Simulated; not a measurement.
Q: The livermorium ion Lv3+ is in [Rn] 5f14 6d10 7s2 7p1. Method: scalar-relativistic Kohn-Sham, LDA (Slater exchange, Perdew-Wang correlation), spin-polarised, spherical densities, finite nucleus; Fermi nuclear charge, rms radius of each element as measured or else 0.836 A^(1/3) + 0.57 fm; computed with a radial shooting solver on a logarithmic mesh with Libxc functionals. Open shells are filled with parallel spins first. One electron is removed from 6d, 6p, 7p, 7s in turn, with full relaxation. Which removal costs least, and what does each cost?

A: 7p 32.718 eV; 7s 52.662 eV; 6d 60.140 eV; 6p 129.78 eV. The 7p electron leaves first.

Run times: 5 timed runs behind this needed 0.39 to 0.41 s of wall time each (median 0.41 s), on one thread (processor not recorded).
